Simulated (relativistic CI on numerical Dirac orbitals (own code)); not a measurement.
**Electric-dipole lines of Lr⁷⁴⁺**

These numbers are calculated, not measured: Dirac-Coulomb-Breit CI, orbitals from a KLI potential per configuration, QED by a radiative potential, unscaled Slater integrals (own radial code, finite nucleus).

Configuration list (outside the closed core [Ar]): 3d10 4s, 3d10 4p, 3d10 4d, 3d10 4f, 3d10 5s, 3d10 5p, 3d10 5d, 3d10 5f, 3d10 5g, 3d9 4s2, 3d9 4p2, 3d8 4s 4p2, 3d10 6s, 3d9 4p 4d, 3d10 6p, 3d9 4s 4p, 3d10 6d, 3d9 4p 4f, 3d8 4s 4d2, 3d10 6f, 3d9 4d2, 3d8 4s 4f2, 3d9 4d 4f, 3d10 7s, 3d9 4s 4d, 3d9 4f2, 3d9 4s 4f, 3d10 8s, 3d8 4s2 4p, 3d9 4s 5s, 3d8 4s2 4d, 3d8 4s2 4f, 3d9 4s 5p, 3d8 4s 4p 4d, 3d9 4s 5d, 3d9 4s 5f. Levels of other configurations are missing.

```
λ vac (nm)                   Lower                    Upper   A (s⁻¹)  E lower (eV)  E upper (eV)
   0.24045      3d10 4s 2S_1/2 [1]  3d9 4s 4f 2P°_3/2 [200]  5.58e+14          0.00       5156.42
   0.24071     3d10 4p 2P°_1/2 [2]   3d9 4p 4f 2P_1/2 [246]  1.71e+15        182.84       5333.72
   0.24080      3d10 4s 2S_1/2 [1]  3d9 4s 4f 2P°_1/2 [196]  1.65e+15          0.00       5148.88
   0.24088      3d10 4s 2S_1/2 [1]  3d9 4s 4f 2P°_3/2 [195]  1.08e+15          0.00       5147.24
   0.24100     3d10 4p 2P°_1/2 [2]   3d9 4p 4f 2D_3/2 [241]  1.74e+15        182.84       5327.46
   0.25424     3d10 4p 2P°_3/2 [3]   3d9 4p 4f 2S_1/2 [353]  1.30e+15        785.68       5662.37
   0.25433      3d10 4s 2S_1/2 [1]  3d9 4s 4f 2P°_1/2 [142]  1.26e+15          0.00       4874.97
   0.25445      3d10 4s 2S_1/2 [1]  3d9 4s 4f 2P°_3/2 [141]  1.30e+15          0.00       4872.55
   0.25447     3d10 4p 2P°_3/2 [3]   3d9 4p 4f 2D_5/2 [350]  1.30e+15        785.68       5657.87
   0.25457     3d10 4p 2P°_3/2 [3]   3d9 4p 4f 2P_3/2 [348]  1.16e+15        785.68       5655.97
   0.25459     3d10 4p 2P°_1/2 [2]   3d9 4p 4f 2D_3/2 [187]  1.34e+15        182.84       5052.74
   0.25463     3d10 4p 2P°_1/2 [2]   3d9 4p 4f 2P_1/2 [186]  1.34e+15        182.84       5052.08
   0.56867      3d10 4d 2D_3/2 [4]     3d10 5f 2F°_5/2 [13]  7.72e+13       1037.57       3217.84
   0.59496      3d10 4d 2D_5/2 [5]     3d10 5f 2F°_7/2 [14]  8.38e+13       1154.15       3238.05
   0.65628     3d10 4f 2F°_5/2 [6]      3d10 5g 2G_7/2 [15]  1.42e+14       1413.29       3302.50
   0.66591     3d10 4f 2F°_7/2 [7]      3d10 5g 2G_9/2 [16]  1.45e+14       1449.89       3311.77
    1.4428  3d9 4s 4p 2F°_7/2 [19]    3d9 4s 4d 2G_9/2 [55]  1.69e+13       3561.32       4420.66
    1.4506     3d10 4p 2P°_1/2 [2]       3d10 4d 2D_3/2 [4]  1.20e+13        182.84       1037.57
    1.5642     3d9 4s2 2D_5/2 [17]   3d9 4s 4p 2F°_7/2 [39]  1.38e+13       3390.27       4182.90
    1.5781      3d10 4s 2S_1/2 [1]      3d10 4p 2P°_3/2 [3]  9.92e+12          0.00        785.68
```

Terms are leading LS components. Brackets give the number of a level in order of energy, since labels repeat. The list gives strong lines, with weight on those to low levels, without lines whose two gauges differ by over a factor of 2.5, among the lowest 400 of 3396 levels, so that lines to higher ones, which can be the strongest, are missing. Levels whose partners in the same complex of configurations lie outside the list can be far off, and so can their lines. Rates are taken at the computed energies, electric ones in the length gauge.

At this charge energies of transitions that change n are usually good to better than 1 %, and those within a shell (Δn = 0) to a few per cent.

LS names give the leading component of a level, which can be under half, so a name can repeat, a term be missing and a line seem to break the LS rules.

Timing: the run behind this needed 5.1 s of wall time on one thread (processor not recorded).
